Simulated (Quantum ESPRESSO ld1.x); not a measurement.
The aim is the radon ion Rn3+ in [Hg] 6p3. This ld1.x (Quantum ESPRESSO 7.5) run was made with `OMP_NUM_THREADS=1 ld1.x < ld1.in > ld1.out`. Can the result be used? Name any fault.

```
 &input
    zed=86.0,
    iswitch=1,
    rel=1,
    lsd=1,
    dft='PW',
    config='[Hg] 6p3',
    rmax=5000.0,
    prefix='ld1',
    max_out_wfc=37,
    file_charge='ld1.rho',
 /
```

Output (excerpt):

```
     Program LD1 v.7.5 starts

     --------------------------- All-electron run ----------------------------

     scalar relativistic calculation

     atomic number is 86.00
     dft =PW   lsd =1 sic =0 latt =0  beta=0.20 tr2=1.0E-14
     Exchange-correlation= PW
                           (   1   4   0   0   0   0   0)
     mesh =2623 r(mesh) =5022.34735 a.u. xmin = -8.00 dx = 0.00800
     1 Ry =  13.60569312 eV, c = 137.03599908

     n l     nl                  e(Ry)          e(Ha)          e(eV)
     1 0     1S 1( 1.00)     -7247.6437     -3623.8218    -98609.2154
     2 0     2S 1( 1.00)     -1321.7590      -660.8795    -17983.4472
     2 1     2P 1( 3.00)     -1121.1084      -560.5542    -15253.4566
     3 0     3S 1( 1.00)      -325.8891      -162.9446     -4433.9475
     3 1     3P 1( 3.00)      -269.1852      -134.5926     -3662.4512
     4 0     4S 1( 1.00)       -79.3986       -39.6993     -1080.2730
     4 1     4P 1( 3.00)       -60.8368       -30.4184      -827.7262
     3 2     3D 1( 5.00)      -214.8961      -107.4480     -2923.8103
     5 0     5S 1( 1.00)       -17.1473        -8.5736      -233.3004
     5 1     5P 1( 3.00)       -11.7055        -5.8527      -159.2614
     4 2     4D 1( 5.00)       -40.4778       -20.2389      -550.7289
     6 0     6S 1( 1.00)        -3.8299        -1.9150       -52.1091
     5 2     5D 1( 5.00)        -5.7095        -2.8547       -77.6816
     4 3     4F 1( 7.00)       -18.2716        -9.1358      -248.5973
     6 1     6P 1( 3.00)        -2.6276        -1.3138       -35.7499
     1 0     1S 2( 1.00)     -7247.6371     -3623.8185    -98609.1258
     2 0     2S 2( 1.00)     -1321.7557      -660.8778    -17983.4018
     2 1     2P 2( 3.00)     -1121.1036      -560.5518    -15253.3909
     3 0     3S 2( 1.00)      -325.8850      -162.9425     -4433.8915
     3 1     3P 2( 3.00)      -269.1807      -134.5903     -3662.3900
     4 0     4S 2( 1.00)       -79.3921       -39.6961     -1080.1851
     4 1     4P 2( 3.00)       -60.8298       -30.4149      -827.6313
     3 2     3D 2( 5.00)      -214.8919      -107.4460     -2923.7536
     5 0     5S 2( 1.00)       -17.1299        -8.5650      -233.0646
     5 1     5P 2( 3.00)       -11.6855        -5.8428      -158.9899
     4 2     4D 2( 5.00)       -40.4702       -20.2351      -550.6251
     6 0     6S 2( 1.00)        -3.6893        -1.8446       -50.1954
     5 2     5D 2( 5.00)        -5.6707        -2.8353       -77.1535
     4 3     4F 2( 7.00)       -18.2634        -9.1317      -248.4860
     6 1     6P 2( 0.00)        -2.4697        -1.2348       -33.6016

     final scf error:  3.5E-15 reached in  26 iterations

     Etot =  -47084.247106 Ry,  -23542.123553 Ha, -640613.817052 eV
     Total magnetization:    3.00 Bohr mag.

     Ekin =   54024.620534 Ry,   27012.310267 Ha,  735042.408075 eV
     Encl = -118004.540181 Ry,  -59002.270090 Ha,-1605533.560818 eV
     Eh   =   17708.514489 Ry,    8854.257245 Ha,  240936.613802 eV
     Exc  =    -812.841949 Ry,    -406.420974 Ha,  -11059.278111 eV
```

Answer. Yes, it can be used (harmless). The line at issue: rmax=5000.0. The energy moves by less than 1e-5 hartree against the default mesh (-23542.124 hartree).

Of two timed runs behind this, the shorter took 0.91 s of wall time and the longer 1 s, on one thread (processor not recorded).
